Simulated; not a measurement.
Ideal-gas functions of `C[BH][GaH2]` at 800 K and 1 bar, from a frequency run at PBE0-D4/def2-TZVP.

Molar mass 98.59 g/mol, point group C1 (symmetry number 1), electronic degeneracy 1, moments of inertia 15.639, 166.335, 171.876 u Å². Harmonic wavenumbers (cm⁻¹, unscaled): 110, 171, 184, 305, 445, 572, 587, 757, 808, 822, 1033, 1114, 1298, 1418, 1468, 1923, 1927, 2550, 2989, 3080, 3133.

Use S(trans) = R[1.5 ln M + 2.5 ln T − 1.1517]; rotational temperatures θ = 24.2544 K / I; S(rot) = R[ln(√π/σ · √(T³/θAθBθC)) + 1.5]; for each mode x = 1.438777 ν̃/T, S = R[x/(eˣ − 1) − ln(1 − e⁻ˣ)] and H = RT x/(eˣ − 1); 1 cm⁻¹ = 0.0119627 kJ/mol; R = 8.31446 J/(mol·K).

Task: By hand: the entropy, in J/(mol·K).

Result: Translation 186.6. Rotation: θ = 1.5509, 0.1458, 0.1411 K, giving 114.9. Vibration, mode by mode: 21.80, 18.15, 17.55, 13.41, 10.38, 8.44, 8.24, 6.36, 5.90, 5.78, 4.27, 3.80, 2.93, 2.47, 2.30, 1.20, 1.19, 0.48, 0.25, 0.21, 0.20, in all 135.3. Electronic 0.0. Sum 436.8 J/(mol·K).

Task: By hand: H − E and G − E in kJ/mol, counted from the electronic energy.

Result: Zero-point energy ½ × 26694 × 0.0119627 = 159.7; thermal vibration 54.2; translation, rotation and pV give 4 RT = 26.6. H − E = 240.5 kJ/mol, and G − E = 240.5 − 800 × 436.8/1000 = -108.9 kJ/mol.

Vibration gives 31 % of the entropy, 21.8 J/(mol·K) of it from the mode under 150 cm⁻¹: soft modes count most, and the harmonic formula is weakest for them. The sum counts one conformer and one mirror image; others add a mixing term.

Wall-clock times of runs on this molecule (9 atoms): PBE0-D4/def2-TZVP relaxation, 41 s; PBE0-D4/def2-TZVP vibrational analysis, 79 s. They ran on 2 threads of AMD EPYC 7R13. The hosts were shared, so the times are rough. The program was a development build.
